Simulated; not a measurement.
All-electron atom: Th LXXVIII in [Ne] 3s1.75 3p1.25 (fractional occupations, a model configuration). Method: scalar-relativistic Kohn-Sham, OLYP, spin-unpolarised, spherical densities, finite nucleus; Fermi nuclear charge, rms radius 5.7848 fm; computed with a radial shooting solver on a logarithmic mesh with Libxc functionals.

Unscreened Slater integrals over Kohn-Sham orbitals (eV). Empty in this configuration: 3d.

integral    value
F0(3p,3p)  171.87
F2(3p,3p)  85.379
F0(3p,3s)  171.75
G1(3p,3s)  111.41
F0(3p,2p)  227.40
F2(3p,2p)  59.618
G0(3p,2p)  24.159
G2(3p,2p)  26.822
F0(3p,2s)  222.69
G1(3p,2s)  19.205
F0(3p,3d)  179.94
F2(3p,3d)  85.997
G1(3p,3d)  89.421
G3(3p,3d)  60.688
F0(3s,3s)  172.07
F0(3s,2p)  224.28
G1(3s,2p)  24.154
F0(3s,2s)  221.46
G0(3s,2s)  19.683
F0(3s,3d)  180.28
G2(3s,3d)  72.205
F0(2p,2p)  459.04
F2(2p,2p)  216.06
F0(2p,2s)  435.33
G1(2p,2s)  252.79
F0(2p,3d)  244.37
F2(2p,3d)  76.639
G1(2p,3d)  73.714
G3(2p,3d)  42.519
F0(2s,2s)  421.22
F0(2s,3d)  242.72
G2(2s,3d)  62.482
F0(3d,3d)  194.51
F2(3d,3d)  101.30
F4(3d,3d)  65.733

Derived for the open shells (J is the average intra-shell exchange parameter used in DFT+U). 3p: J = F2/5 = 17.08 eV.

Time and hardware: the calculation behind this took 0.09 s on one thread (processor not recorded).
